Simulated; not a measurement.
Species: Fr4+. Configuration: [Hg] 6p3. Method: scalar-relativistic Kohn-Sham, r2SCAN, spin-polarised, spherical densities, finite nucleus; open shells are filled with parallel spins first (spin-orbit coupling, left out, can overturn this in heavy ions); meta-GGA in the generalised Kohn-Sham scheme; Fermi nuclear charge, rms radius 5.6951 fm; computed with a radial shooting solver on a logarithmic mesh with Libxc functionals.

Normalised radial functions P(r) = r R(r), r in bohr:

r,5p up,5d up,6p down
0.001201,0.0054,0.0000,0.0023
0.001615,0.0086,0.0001,0.0036
0.002171,0.0139,0.0001,0.0058
0.002919,0.0223,0.0003,0.0094
0.003924,0.0356,0.0007,0.0149
0.005276,0.0560,0.0015,0.0235
0.007093,0.0868,0.0032,0.0364
0.009461,0.1296,0.0067,0.0544
0.01272,0.1887,0.0141,0.0792
0.0171,0.2598,0.0289,0.1090
0.02299,0.3289,0.0573,0.1380
0.03091,0.3641,0.1074,0.1526
0.04156,0.3148,0.1870,0.1316
0.05588,0.1328,0.2928,0.0547
0.07512,-0.1711,0.3933,-0.0730
0.101,-0.4547,0.4128,-0.1911
0.1347,-0.4620,0.2598,-0.1908
0.1811,-0.0363,-0.1007,-0.0077
0.2435,0.5631,-0.4972,0.2409
0.3274,0.6884,-0.5851,0.2707
0.4402,0.0125,-0.1522,-0.0449
0.5918,-0.9309,0.5775,-0.4103
0.7956,-1.3032,1.0841,-0.3692
1.07,-0.9467,1.0572,0.1437
1.438,-0.4064,0.6707,0.6912
1.918,-0.1077,0.2952,0.8432
2.579,-0.0146,0.0800,0.5839
3.467,-0.0009,0.0119,0.2330
4.662,0.0000,0.0007,0.0493
6.267,0.0000,0.0000,0.0050

5p up: eigenvalue -187.08 eV, 3 radial nodes at r = 0.0642, 0.184, 0.442 bohr, <r> = 0.847 bohr, 90 % of the charge inside 1.21 bohr. 5d up: eigenvalue -99.081 eV, 2 radial nodes at r = 0.169, 0.470 bohr, <r> = 1.03 bohr, 90 % of the charge inside 1.52 bohr. 6p down (empty): eigenvalue -44.744 eV, 4 radial nodes at r = 0.0641, 0.183, 0.426, 0.998 bohr, <r> = 1.99 bohr, 90 % of the charge inside 2.82 bohr.

The calculation behind this took 0.27 s (wall time) on one thread (processor not recorded).
